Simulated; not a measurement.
Task: All-electron calculation, Dirac Kohn-Sham, PBE, spin-unpolarised, spherical densities, finite nucleus; open shells are shared between the two j in proportion to 2j + 1; Fermi nuclear charge, rms radius of each element as measured or else 0.836 A^(1/3) + 0.57 fm. Program: a radial shooting solver on a logarithmic mesh with Libxc functionals. Each species is in its NIST ground configuration. Rank Mn2+, Tc2+, Bh2+, Re2+ by mean radius of the outermost orbital (bohr), largest first.

Result: Bh2+ 2.58, Re2+ 1.81, Tc2+ 1.62, Mn2+ 1.15.

Run times: 8 timed runs behind this took 0.06 to 0.2 s of wall time each (median 0.12 s), on one thread (processor not recorded).
